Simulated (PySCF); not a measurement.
**A survey of ²⁹Si NMR shifts**

[PySCF: σ from GIAO-PBE0/pcSseg-1; geometry: GFN2-xTB; one conformer; no solvent model; no relativistic terms; one averaged value for each set of equivalent atoms]

Shieldings were converted by a linear fit to measured shifts: ²⁹Si (scatter 8.9 ppm rms, 25.8 ppm with the 6 outliers that the fit left out vs TMS, solution or neat liquid). A few per cent of atoms miss by over 2 rms, more outside the fitted compound classes.

(1) Give the ²⁹Si shifts of `[SiH3]C/C=C/CCCl`, `C[C@@H](F)[Si@H](C=O)OC=O`, `[SiH3][C@@H]1CCC[C@@H]1Cl`, `O=C[C@@H]1O[C@H](F)OC[SiH2]1`, `CC[Si@H](O[SiH3])N([SiH3])[SiH3]`, `CC(C)[SiH2]/C=C/Cl`, `C#CC(=O)O[Si@H](C)S[SiH3]`.

(2) Order these by ²⁹Si shift, lowest first.
A. C#CC(=C=S)[SiH2]N(C)C
B. CC(C)(CS)[SiH2]F
C. [SiH3]C/C=C/CCCl
D. CO[C@H]1OC=C(F)[SiH2]O1
E. C[C@@H](F)[Si@H](C=O)C(=O)O
F. C=C(Cl)[SiH2]C(C)C

Answers

(1) 
```tsv
compound	environment	δ (ppm)
[SiH3]C/C=C/CCCl	silicon bonded to C, 3 H	-63.3
C[C@@H](F)[Si@H](C=O)OC=O	silicon bonded to 2 C, O, H	-44.9
[SiH3][C@@H]1CCC[C@@H]1Cl	silicon bonded to C, 3 H	-67.6
O=C[C@@H]1O[C@H](F)OC[SiH2]1	silicon bonded to 2 C, 2 H, in a 6-membered ring	-55.9
[CH3:1][CH2:2][Si@H:3]([O:4][SiH3:5])[N:6]([SiH3:7])[SiH3:8]	Si3: silicon bonded to C, N, O, H	-18.6
[CH3:1][CH2:2][Si@H:3]([O:4][SiH3:5])[N:6]([SiH3:7])[SiH3:8]	Si5: silicon bonded to O, 3 H	-42.7
[CH3:1][CH2:2][Si@H:3]([O:4][SiH3:5])[N:6]([SiH3:7])[SiH3:8]	Si7/8: silicon bonded to N, 3 H (×2)	-48.1
CC(C)[SiH2]/C=C/Cl	silicon bonded to 2 C, 2 H	-37.2
[CH:1]#[C:2][C:3](=[O:4])[O:5][Si@H:6]([CH3:7])[S:8][SiH3:9]	Si6: silicon bonded to C, O, S, H	4.6
[CH:1]#[C:2][C:3](=[O:4])[O:5][Si@H:6]([CH3:7])[S:8][SiH3:9]	Si9: silicon bonded to S, 3 H	-54.2
```

(2) C (-63.3 ppm, silicon bonded to C, 3 H), E (-49.0 ppm, silicon bonded to 3 C, H), D (-39.6 ppm, silicon bonded to C, O, 2 H, in a 6-membered ring), F (-30.2 ppm, silicon bonded to 2 C, 2 H), A (-13.4 ppm, silicon bonded to C, N, 2 H), B (0.5 ppm, silicon bonded to C, F, 2 H).

Timing: 13 timed runs behind this (PBE0/pcSseg-1 NMR shielding; inputs of 16 to 23 atoms) took 28 to 87 s of wall time each (median 51 s), on one thread of various Arm Neoverse and Intel Xeon processors. The hosts were shared with other jobs.
